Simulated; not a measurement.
Reaction: CH2BrF (bromo(fluoro)methane, SMILES FCBr) → F (doublet) + CH2Br (SMILES [CH2]Br, doublet) (the C-F bond breaks)
Each species at its own B3LYP-D3(BJ)/def2-TZVP minimum.

Total energies in hartree. UHF or UKS for unpaired electrons; spin-orbit terms are left out. Cores are frozen in correlated methods (noble-gas shells, and filled d and f shells in the p block). No relativity. Spin-orbit terms, left out, reach several kcal/mol for Br and I, and more for heavier atoms.

| species | HF/cc-pVTZ | CCSD(T)/cc-pVTZ | HF/cc-pVQZ | CCSD(T)/cc-pVQZ | CCSD(T)/cc-pVDZ | CCSDT(Q)/cc-pVDZ |
|---|---|---|---|---|---|---|
| 1: CH2BrF (SMILES BrCF) | -2710.97383 | -2711.60436 | -2710.98801 | -2711.67081 | -2711.32530 | -2711.32684 |
| 2: F (doublet) | -99.40552 | -99.62036 | -99.41377 | -99.65026 | -99.52757 | -99.52776 |
| 3: CH2Br (SMILES Br[CH2], doublet) | -2611.45837 | -2611.80970 | -2611.46403 | -2611.84243 | -2611.63646 | -2611.63762 |

### Question
Work out the bond dissociation energy (0 K, harmonic B3LYP-D3(BJ) zero-point energies) in kcal/mol: take Hartree-Fock from cc-pVQZ, extrapolate the CCSD(T) correlation energy as X^-3 (X = 3, 4), and add CCSDT(Q) - CCSD(T) in cc-pVDZ. The further terms named in the bracket sum to -0.00829 hartree. 1 hartree = 627.51 kcal/mol.

### Answer

Species 1: correlation (64·(-0.68280) - 27·(-0.63053))/37 = -0.72094; step -0.00154; E1 = -2710.98801 + (-0.72094) + (-0.00154) = -2711.71049
Species 2: correlation (64·(-0.23649) - 27·(-0.21484))/37 = -0.25229; step -0.00019; E2 = -99.41377 + (-0.25229) + (-0.00019) = -99.66625
Species 3: correlation (64·(-0.37840) - 27·(-0.35133))/37 = -0.39815; step -0.00116; E3 = -2611.46403 + (-0.39815) + (-0.00116) = -2611.86334
-1·E1 +1·E2 +1·E3 -0.00829 = 0.17261 hartree = 108.3 kcal/mol.
